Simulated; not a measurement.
A geometry optimisation was started from the structure below. GeH5Si (intended: SMILES [SiH2][GeH3]), torsions set: H3-Si1-Ge2-H5 = 90 deg.

```xyz
7

Si     1.3860    -0.1229     0.3642
Ge    -0.9016     0.0979     0.0656
H      2.1642     0.9943    -0.1729
H      1.9492    -1.3555    -0.1873
H     -1.4024    -0.4938    -1.2241
H     -1.7208    -0.6080     1.1081
H     -1.4747     1.4880     0.0463
```
Charge 0, spin multiplicity 2.

Level of theory: PBE0/def2-TZVP, unrestricted as run.

After 12 energy evaluations the energy has fallen by 3.17 kcal/mol and the intended bonds are there. The end point (Cs): minimum. The set torsions now read 63°.

Final geometry:
```xyz
7

Si     1.3834    -0.0147     0.3476
Ge    -0.9652     0.0994     0.0366
H      2.1448     0.9186    -0.5278
H      1.9340    -1.3912     0.2090
H     -1.3846    -0.3171    -1.3866
H     -1.6643    -0.8327     1.0390
H     -1.4483     1.5377     0.2821
```

At the end point <S²> = 0.75. Bonds are judged by distance (1.2 times the sum of covalent radii, 1.32 for bridging hydrogen, 1.5 where pieces are held stiffly; atoms across a flat four-ring of two O, N, S or halogen bridges, and doubly bridged s-block atoms, are not joined).
